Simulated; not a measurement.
One start relaxed at several levels (unnamed code in def2-TZVP with def2 ECPs; the program runs unrestricted): PtCl2, multiplicity 3.

```xyz
3

Pt    -0.0317    -0.0125    -0.3810
Cl     2.3030     0.0421     0.2264
Cl    -2.2714    -0.0296     0.1547
```
Charge 0, spin multiplicity 3.

Bonds are judged by distance (1.2 times the sum of covalent radii, 1.32 for bridging hydrogen, 1.5 where pieces are held stiffly; atoms across a flat four-ring of two O, N, S or halogen bridges, and doubly bridged s-block atoms, are not joined).

The multiplicity alone is fixed; the levels may sit in different spatial states.

```json
[
 {"level": "r2SCAN", "first stationary point": "minimum", "lowering from it (kcal/mol)": "0.0", "final structure": "same bonds, linear", "point group": "D∞h", "Cl–Pt bonds (Å)": "2.160", "lowest mode (cm⁻¹)": "80", "rough cost (core-s, shared machine)": "400"},
 {"level": "B3LYP (VWN5)", "first stationary point": "minimum", "lowering from it (kcal/mol)": "0.0", "final structure": "same bonds, linear", "point group": "D∞h", "Cl–Pt bonds (Å)": "2.182", "lowest mode (cm⁻¹)": "77", "rough cost (core-s, shared machine)": "100"},
 {"level": "PBE0", "first stationary point": "minimum", "lowering from it (kcal/mol)": "0.0", "final structure": "same bonds, linear", "point group": "D∞h", "Cl–Pt bonds (Å)": "2.156", "lowest mode (cm⁻¹)": "78", "rough cost (core-s, shared machine)": "100"}
]
```

No other multiplicity that converged ends lower. At the end point <S²> = 2.01. Spin–orbit coupling is left out, which matters for heavy atoms.
